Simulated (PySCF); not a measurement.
B(H)3(PH3) cation (BH₆P), SMILES B.P (of its parts, which are bonded in the computed structure), charge +1, multiplicity 2. Atoms are numbered in the order given.

```xyz
8

B     -1.3277    -0.0855     0.0000
H     -1.7402    -0.3123     1.1152
H     -2.2149     0.8142     0.0000
H     -1.7402    -0.3123    -1.1152
P      0.5944     0.0138     0.0000
H      1.1369     0.6525     1.1222
H      1.1369     0.6525    -1.1222
H      1.1444    -1.2745     0.0000
```
Charge +1, spin multiplicity 2.

Coordinates come from a B3LYP-D3(BJ)/def2-TZVP optimisation. A frequency run showed that this geometry is not a minimum. The multiplicity is an assumed one; other spin states were not compared. The isomer is the one that the SMILES or the coordinates give; other isomers of the formula were not compared.

The numbers are results of PySCF with PBE/pcH-1, not measurements.

Unrestricted Kohn–Sham, ⟨S²⟩ = 0.753. Hyperfine tensors hold the contact and dipolar terms, without spin-orbit corrections.

Computed hyperfine couplings:
```json
[
 {"nucleus": "11B no. 1", "A(iso) (MHz)": "24.3", "A(iso) (G)": "8.7", "dipolar principal values (MHz)": "-31.6, -31.3, 62.9"},
 {"nucleus": "1H no. 2", "A(iso) (MHz)": "209.6", "A(iso) (G)": "74.8", "dipolar principal values (MHz)": "-18.9, -11.1, 30.0"},
 {"nucleus": "1H no. 3", "A(iso) (MHz)": "584.2", "A(iso) (G)": "208.5", "dipolar principal values (MHz)": "-16.7, -13.6, 30.4"},
 {"nucleus": "1H no. 4", "A(iso) (MHz)": "209.6", "A(iso) (G)": "74.8", "dipolar principal values (MHz)": "-18.9, -11.1, 30.0"},
 {"nucleus": "31P no. 5", "A(iso) (MHz)": "43.8", "A(iso) (G)": "15.6", "dipolar principal values (MHz)": "-11.3, -8.4, 19.7"},
 {"nucleus": "1H no. 6", "A(iso) (MHz)": "27.3", "A(iso) (G)": "9.7", "dipolar principal values (MHz)": "-2.8, -1.0, 3.8"},
 {"nucleus": "1H no. 7", "A(iso) (MHz)": "27.3", "A(iso) (G)": "9.7", "dipolar principal values (MHz)": "-2.8, -1.0, 3.8"},
 {"nucleus": "1H no. 8", "A(iso) (MHz)": "20.0", "A(iso) (G)": "7.1", "dipolar principal values (MHz)": "-2.8, -2.4, 5.1"}
]
```

Problem. And the g tensor (effective nuclear charges for spin-orbit coupling, GIAO)? (An estimate is asked for; the answer gives what the named calculation found.)

Solution. principal values 2.0025, 2.0025, 2.0027; isotropic 2.0026.
